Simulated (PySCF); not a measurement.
C5H7PSi.
Cartesian coordinates in Å at the GFN2-xTB, normal-mode sample at 300 K level; atoms count from 1:
```xyz
14
C5H7PSi angstrom
C      3.7796   -0.3498   -0.3596
C      2.7305   -0.9753   -0.3448
P      1.4007   -2.1395   -0.4771
C      0.3060   -0.9600   -0.2025
C     -0.6630   -0.0665   -0.0311
C     -1.1034    0.2841    1.3536
Si    -1.5605    0.5362   -1.6042
H      4.5007    0.5273   -0.3114
H     -2.1606   -0.0084    1.5804
H     -1.0638    1.3433    1.5104
H     -0.4495   -0.1310    2.1693
H     -3.1078    0.6970   -1.4742
H     -1.0530    1.8986   -1.8083
H     -1.3050   -0.5591   -2.8151
```

Computed, not measured: TDDFT wB97X-D/def2-SVPD, vertical, gas phase, core orbitals frozen in the response (PySCF 2.14.0, density-fitted response routines). The geometry is no minimum: it is one classical normal-mode sample at 300 K about the GFN2-xTB minimum, 0.72 eV above it at that level.

Transition dipole moments from the ground state, in atomic units and in the frame of the coordinates above (overall signs are arbitrary), for the states with f of 0.002 or more among the lowest 5:

```json
{"state": "S1", "E (eV)": "4.260", "μx": "-0.424", "μy": "0.218", "μz": "-0.078"}
{"state": "S2", "E (eV)": "4.444", "μx": "0.502", "μy": "-0.146", "μz": "-0.057"}
{"state": "S3", "E (eV)": "4.913", "μx": "-1.147", "μy": "0.495", "μz": "0.044"}
{"state": "S4", "E (eV)": "5.005", "μx": "0.125", "μy": "-0.056", "μz": "-0.149"}
{"state": "S5", "E (eV)": "5.382", "μx": "0.129", "μy": "-0.053", "μz": "-0.012"}
```

Work out the oscillator strengths.

f = (2/3) ΔE |μ|² with ΔE in hartree (27.2114 eV).

```
state  |μ|² (au)  |μ| (D)      f
   S1      0.233     1.23  0.024
   S2      0.277     1.34  0.030
   S3      1.562     3.18  0.188
   S4      0.041     0.52  0.005
   S5      0.019     0.35  0.003
```

What angle do the transition dipoles of S1 and S2 make?

|cos θ| = |μa·μb| / (|μa| |μb|) = 0.95, so θ ≈ 19° (taken between 0 and 90°, since the signs are arbitrary).

How is the summed strength of these states shared among x, y and z?

(2/3) Σ ΔE μα² gives 0.209 for x, 0.038 for y and 0.004 for z, 0.250 in all.

What peak molar absorption coefficient would the strongest computed level give as a lone Gaussian band 0.4 eV wide at half height?

ε(max) = 2.175×10⁸ f / FWHM, with the width in cm⁻¹. S3: 2.175×10⁸ × 0.1881 / 3226 ≈ 13000 L mol⁻¹ cm⁻¹.

Timing: the TDDFT wB97X-D/def2-SVPD run behind this (14 atoms in its input) took 61 s (wall time) on one thread of Arm Neoverse N1, with a peak memory of 0.89 GiB. The host was shared, so the time is rough.
